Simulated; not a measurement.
CH₅InN₂, SMILES `N=[C](N)[InH2]`, 9 atoms. The species carries charge 0 and has multiplicity 1. Correlated methods include outer-core shells of In, which these sets cover unevenly. In takes the def2 core potential. All runs use 2 threads of an Arm Neoverse V1 on a shared host. Correlated methods freeze the cores.

Task: Give the basis size and wall time and peak host memory of each of these runs. RKS PBE0-D4/def2-TZVP relaxation (21 steps); direct RPA on PBE orbitals/def2-TZVPP energy; RKS SPW92 (LDA)/def2-TZVPP energy; RKS ωB97M-V/def2-QZVPP energy; RHF-MP2/def2-QZVPP energy; RHF-CCSD(T)/def2-TZVPP energy; RKS PBE-D4/def2-TZVPP energy and forces; RKS PBE0-D4/def2-QZVPP energy; RHF-CCSD(T)/def2-SVP energy; RKS PBE0-D4/def2-SVP energy; RKS r2SCAN-D4/def2-TZVPP energy and forces; RKS PBE-QIDH (frozen core)/def2-TZVPP energy. (An estimate is asked.)

Result: Computed: Other jobs shared the machine, so times are rough.

| level | job | functions | wall time | peak host memory (GiB) |
| --- | --- | --- | --- | --- |
| RKS PBE0-D4/def2-SVP | energy | 93 | 1.4 s | 0.39 |
| RKS SPW92 (LDA)/def2-TZVPP | energy | 213 | 1.6 s | 0.23 |
| RKS PBE-D4/def2-TZVPP | energy and forces | 213 | 3.4 s | 0.24 |
| RKS r2SCAN-D4/def2-TZVPP | energy and forces | 213 | 6.5 s | 0.26 |
| RHF-CCSD(T)/def2-SVP | energy | 93 | 7.5 s | 0.4 |
| RKS PBE-QIDH (frozen core)/def2-TZVPP | energy | 213 | 8 s | 0.51 |
| direct RPA on PBE orbitals/def2-TZVPP | energy | 213 | 10 s | 0.51 |
| RKS PBE0-D4/def2-QZVPP | energy | 403 | 11 s | 1 |
| RHF-MP2/def2-QZVPP | energy | 403 | 25 s | 1.9 |
| RKS ωB97M-V/def2-QZVPP | energy | 403 | 26 s | 1.3 |
| RKS PBE0-D4/def2-TZVP | relaxation (21 steps) | 173 | 97 s | 0.41 |
| RHF-CCSD(T)/def2-TZVPP | energy | 213 | 2.9 min | 3.5 |
